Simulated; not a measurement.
Reactions of `C#COC=O`.

Calculated with an electronic-structure code (gas phase, PBE0-D4/def2-TZVP geometries, no zero-point term in ΔE). CCSD(T)/CBS adds triple-zeta CCSD(T) − MP2 to the extrapolated MP2 energy (def2 sets, frozen cores). Small cases extrapolate CCSD(T) itself. Functionals use def2-TZVPP. B3LYP here is the variant with VWN-RPA as its local correlation; programs differ in this. Open shells (•) are unrestricted, without spin–orbit coupling. Spin–orbit coupling would lower the free atoms: a little for C, F, O. Each species was taken in one conformer, which may not be the lowest.

| reaction | r2SCAN-D4 (kJ/mol) | B3LYP-D4 (kJ/mol) | B2PLYP (kJ/mol) | CCSD/CBS(def2) (kJ/mol) |
| --- | --- | --- | --- | --- |
| `C#COC=O` → 3 C• + 2 H• + 2 O• | 3212 | 3190 | 3171 | 3085 |
| `C#COC=O` → `C#CO[C]=O`• + H• | 438 | 447 | 445 | 455 |
| `C#COC=O` + `N=CCl` → `C#CC(=N)Cl` + `O=CO` | -110 | -105 | -107 | -106 |
| `C#COC=O` + `O[SiH2][SiH3]` → `O=CO[SiH2][SiH3]` + `C#CO` | -25 | -25 | -21 | -24 |
| `C#COC=O` + `F[C](F)F`• → `C#CO[C]=O`• + `FC(F)F` | -10 | -15 | -18 | -20 |
| `C#COC=O` + `CCO` → `CCOC=O` + `C#CO` | -42 | -40 | -38 | -39 |
| `C#COC=O` + `[OH]`• → `C#CO[C]=O`• + H₂O | -68 | -64 | -69 | -64 |
| `C#COC=O` + CH₃SH → `C#CCS` + `O=CO` | -86 | -86 | -89 | -96 |
| `C#COC=O` + F• → `C#CO[C]=O`• + H–F | -138 | -132 | -134 | -129 |

Problem. Give the CCSD(T)/CBS values in the same order. (An estimate is asked.)

Solution. The calculation gave: 3179, 455, -109, -24, -22, -39, -72, -95, -139 kJ/mol.

Largest T1 diagnostic: 0.021, for `C#CO[C]=O`•.

Extrapolated directly: `C#COC=O` → 3 C• + 2 H• + 2 O•; `C#COC=O` → `C#CO[C]=O`• + H•; `C#COC=O` + `[OH]`• → `C#CO[C]=O`• + H₂O; `C#COC=O` + F• → `C#CO[C]=O`• + H–F.

Wall-clock times of runs on species here (2 to 11 atoms): PBE0-D4/def2-TZVPP single point (17 runs), 0.15 to 6.5 s each; PBE0-D4/def2-TZVP vibrational analysis (15 runs), 0.8 s to 3.4 min each. They ran on 2 to 4 threads of various AMD EPYC, Arm Neoverse and Intel Xeon processors (where recorded). Some hosts were shared with other jobs. The program was a development build.
